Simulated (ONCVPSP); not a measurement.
Transferability test, ONCV potential for Ca

* Element: calcium
* Generator: ONCVPSP 4.0.1
* Type: optimised norm-conserving Vanderbilt (ONCV)
* Functional: PBE
* Relativity: fully relativistic
* Frozen core: [Ne] 3s2
* Valence charge: 8
* Reference configuration: 3p6 4s2
* Partial waves: 4s: rc 3.25 bohr, ncon 4, nbas 7, qcut 2.2 1/bohr, 2 projectors, debl 0.8 Ha; 3p: rc 1.50 bohr, ncon 4, nbas 7, qcut 10.3 1/bohr, 2 projectors, debl 2.9 Ha; d scattering state at 0.38 Ha: rc 3.15 bohr, ncon 3, nbas 6, qcut 3 1/bohr, 2 projectors, debl 3.3 Ha
* Local potential: polynomial inside 1.05 bohr (lpopt 2, dvloc0 -1 Ha)
* Core correction: Teter function, fcfact 2.25, rcfact 1.35

Open shells are filled in proportion to 2j + 1.

In the d channel the program set the typed energies aside and used -0.071, 3.229 Ha (j = l + 1/2; the other j can differ).

Energies are relative to the spin-unpolarised reference configuration 3p6 4s2; without spin polarisation the order of configurations can differ from experiment.

```
valence configuration  charge  ΔE all-electron (eV)  error AE − PS (meV)
              3p6 4s1      +1                 6.309                 +3.9
              3p6 4s0      +2                18.130                  +50
            3p6 4s1.5    +0.5                 2.504                 +0.5
              3p5 4s2      +1                34.669                 -193
```

Levels in the configuration 3p5 4s2:

```tsv
level	all-electron (eV)	pseudo (eV)
3p j=3/2	-41.541	-41.919
3p j=1/2	-41.958	-42.340
4s j=1/2	-10.879	-10.763
```

Note: ghosts flagged at negative energy: s at -51.4 eV; no localised positive-energy state flagged. A true bound ghost makes a file unfit for plane-wave use.

The ONCVPSP run behind this needed 4.5 s (wall time) on one thread (processor not recorded).
